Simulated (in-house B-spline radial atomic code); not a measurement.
A run on Al⁻ that did not converge. Method: non-relativistic BHandHLYP, spin-polarised, spherical fractional occupations, point nucleus; computed with an all-electron radial atomic-structure program (B-spline basis).

Command:
```bash
python run_scf.py task.json out
```
Settings:
```
Z                13
configuration    [Ne] 3s2 3p2
hamiltonian      nr
method           bhandhlyp
spin_polarised   True
```

First and last ten iterations of the last attempt (damped for 15 steps, keeping 80 % of the old Fock matrix, then DIIS):
```
 iter        energy (Eh)    residual
    1        -241.917924    2.12e-01
    2        -242.241317    5.77e-02
    3        -242.298678    4.00e-02
    4        -242.327237    2.77e-02
    5        -242.153466    1.91e-02
    6        -242.331183    1.53e-02
    7        -242.342381    1.03e-02
    8        -242.348519    6.89e-03
    9        -242.157239    1.86e-02
   10        -242.339633    9.52e-03
  111        -242.155826    1.95e-02
  112        -242.326646    1.41e-02
  113        -242.316158    1.70e-02
  114        -242.342741    8.29e-03
  115        -242.158146    1.86e-02
  116        -242.158201    1.85e-02
  117        -242.158848    1.84e-02
  118        -242.156994    1.87e-02
  119        -242.160522    1.88e-02
  120        -242.157786    1.90e-02
 not converged after 120 iterations
```

The smallest residual met was 2.7e-03; the threshold is about 1e-07. No energy from this run should be used.

Time and hardware: the run behind this lasted 1.6 s of wall time on one thread (processor not recorded).
